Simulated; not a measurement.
Problem. The table gives one normalised radial function P(r) = r R(r) of Fr12+ in [Xe] 4f14 5d7 (r in bohr). All-electron calculation, scalar-relativistic Kohn-Sham, PBE, spin-unpolarised, spherical densities, point nucleus. Program: a radial shooting solver on a logarithmic mesh with Libxc functionals.

r	P
0.001967	0.0003
0.002582	0.0005
0.003389	0.0011
0.004449	0.0023
0.005839	0.0046
0.007665	0.0094
0.01006	0.0190
0.01321	0.0376
0.01733	0.0728
0.02275	0.1365
0.02986	0.2448
0.0392	0.4138
0.05104	0.6375
0.067	0.8925
0.08794	1.0653
0.1154	0.9785
0.1515	0.4708
0.1989	-0.4222
0.261	-1.3450
0.3426	-1.7959
0.4497	-1.5640
0.5903	-0.9364
0.7748	-0.3768
1.017	-0.0950
1.335	-0.0134
1.752	-0.0009
2.3	0.0000
3.019	0.0000

Which n and l does it have? It may be an empty orbital.

Solution. n = 4, l = 2: the number of nodes gives n - l - 1 = 1, the rise at small r (about r^(l+1), flatter next to the nucleus through relativity) gives l, and the extent must fit the shell. The curve is that of 4d. 4d: eigenvalue -751.25 eV, 1 radial node at r = 0.177 bohr, <r> = 0.391 bohr, 90 % of the charge inside 0.579 bohr.

Time and hardware: the run behind this took 0.15 s of wall time on one thread (processor not recorded).
